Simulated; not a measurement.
A set of 12 reactions (ligand exchange), with CCSD(T)/CBS values in kJ/mol:

```json
{"reaction": "`C=[C]([AlH2])[SnH3]` + `[SH][SnH3]` → `[AlH2][S][SnH3]` + `C=[CH][SnH3]`", "ΔE": "-117.0"}
{"reaction": "`CC(C)BCl` + `N=C=O` → `O=C=NBCl` + `CCC`", "ΔE": "-103.2"}
{"reaction": "`O[SiH](O)O[Si](F)(F)F` + `[OH][GeH3]` → `O[SiH](O)[O][GeH3]` + `O[Si](F)(F)F`", "ΔE": "1.7"}
{"reaction": "`C=C=N[SiH2]Cl` + `[SiH3]S` → `[SiH3]S[SiH2]Cl` + `C=C=N`", "ΔE": "1.0"}
{"reaction": "`C[Se]B[SiH3]` + `C=N` → `C=NB[SiH3]` + `C[SeH]`", "ΔE": "-15.2"}
{"reaction": "`B[CH]([GeH3])Br` + `CC=N` → `C/C=[N]\\[GeH3]` + `BCBr`", "ΔE": "-4.7"}
{"reaction": "`CC[O][In]([F])[F]` + CH₃SH → `C[S][In]([F])[F]` + `CCO`", "ΔE": "-66.2"}
{"reaction": "`[F][Zn][CH2]Cl` + HBr → `[F][Zn][Br]` + `CCl`", "ΔE": "-160.3"}
{"reaction": "`[Cl][InH][GeH3]` + `[CH3][Al]([OH])[F]` → `[CH3][Al]([F])[O][GeH3]` + `[Cl][InH2]`", "ΔE": "26.6"}
{"reaction": "`C[SiH2][B](C)[AlH2]` + `[NH2][GeH3]` → `C[SiH2][NH][GeH3]` + `C[BH][AlH2]`", "ΔE": "-73.3"}
{"reaction": "`F[Si](F)(Cl)[GeH3]` + `CCO` → `CC[O][GeH3]` + `F[SiH](F)Cl`", "ΔE": "-14.8"}
{"reaction": "`N[SiH](O)F` + HBr → `N[SiH](O)Br` + H–F", "ΔE": "51.8"}
```

Computed with an electronic-structure code on PBE0-D4/def2-TZVP structures; ΔE is electronic, products minus reactants. CBS: MP2 limit from def2 TZ/QZ plus the TZ coupled-cluster correction, frozen cores. This one scheme is used for every species. Functionals use def2-TZVPP. B3LYP here is the variant with VWN-RPA as its local correlation; programs differ in this. def2 core potentials past Kr. For Br, Ge, In, Se, Sn outer-core shells are correlated without core-valence functions, which leaves a few kJ/mol of doubt a bond. Scalar relativity is left out up to krypton. Each species was taken in one conformer, which may not be the lowest. Close contacts that the SMILES don't draw, and that count in the energies: Br···B 2.32 Å in `BCBr`.

(1) Give the mean, mean absolute and largest difference (level minus CCSD(T)/CBS, kJ/mol) for: PBE0-D4, B3LYP-D4, ωB97X-V, B2PLYP, r2SCAN, PBE0, B3LYP, CCSD/def2-TZVPP, CCSD(T)/def2-TZVPP, HF/def2-QZVPP, SCS-MP2/def2-QZVPP, HF/CBS(def2), MP2/CBS(def2), CCSD/CBS(def2). (Estimate.)

The largest T1 diagnostic in the set is 0.018, for `N=C=O` (customary mark 0.02).

CCSD(T)/CBS is a level of theory with its own doubt, and the functionals carry their triple-zeta basis error, so these figures describe this set and don't rank the functionals.

## Answers

(1) The program gave:
| level | mean | mean absolute | largest |
| --- | --- | --- | --- |
| PBE0-D4 | -0.1 | 7.0 | 14.5 |
| B3LYP-D4 | -0.7 | 6.3 | -21.3 |
| ωB97X-V | -0.7 | 3.2 | -11.2 |
| B2PLYP | -1.6 | 6.2 | -14.3 |
| r2SCAN | -0.9 | 5.6 | -18.9 |
| PBE0 | -0.5 | 6.5 | -15.9 |
| B3LYP | -1.3 | 7.6 | -25.4 |
| CCSD/def2-TZVPP | -0.4 | 4.1 | -10.9 |
| CCSD(T)/def2-TZVPP | 0.3 | 3.5 | -9.8 |
| HF/def2-QZVPP | -9.0 | 16.8 | -40.1 |
| SCS-MP2/def2-QZVPP | -2.5 | 4.5 | -13.4 |
| HF/CBS(def2) | -9.0 | 16.9 | -40.6 |
| MP2/CBS(def2) | -1.8 | 2.9 | -7.3 |
| CCSD/CBS(def2) | -0.7 | 2.1 | -5.5 |

Wall times of runs on species here (2 to 15 atoms): PBE0-D4/def2-TZVPP single point (46 runs), 0.15 to 6 s each on 2 to 4 threads, plus one NVIDIA H100 GPU for one of the runs; B3LYP-D4/def2-TZVPP single point (46 runs), 0.25 to 9 s each on 2 to 4 threads, plus one NVIDIA H100 GPU for one of the runs; MP2/def2-QZVPP single point (33 runs), 4.2 to 41 s each on 2 to 4 threads, plus one NVIDIA H100 GPU for 2 of the runs; CCSD(T)/def2-QZVPP single point (11 runs), 0.75 to 54 s each on 2 to 4 threads, plus one NVIDIA H100 GPU for 2 of the runs; CCSD(T)/def2-TZVPP single point (44 runs), 0.25 s to 18 min each on 2 to 4 threads, plus one NVIDIA H100 GPU for 4 of the runs; PBE0-D4/def2-TZVP vibrational analysis (39 runs), 1.2 s to 3.7 min each on 2 to 4 threads, plus one NVIDIA H100 GPU for one of the runs. They ran on various AMD EPYC, Arm Neoverse and Intel Xeon processors (where recorded). Some hosts and some GPUs were shared, so the times are rough. The program was a development build.
